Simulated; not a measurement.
Cn, configuration [Rn] 5f14 6d10 7s2 (a chosen configuration; the ground configuration is not known). Calculated with a radial shooting solver on a logarithmic mesh with Libxc functionals: scalar-relativistic Kohn-Sham, r2SCAN, spin-polarised, spherical densities, finite nucleus; meta-GGA in the generalised Kohn-Sham scheme; Fermi nuclear charge, rms radius 6.07 fm (estimated from 0.836 A^(1/3) + 0.57 fm).

X-ray form factor f0, the Fourier transform of the density (f0(0) = 112):

sin(theta)/lambda (1/angstrom),f0 (electrons)
0.05,110.612
0.1,106.882
0.15,101.774
0.2,96.202
0.25,90.728
0.3,85.599
0.4,76.554
0.5,68.943
0.6,62.483
0.8,52.203
1,44.583
1.25,37.689
1.5,32.608
2,24.845

Cost: the calculation behind this took 0.3 s of wall time on one thread of Arm Neoverse V2. The host was shared with other jobs, which can slow a run.
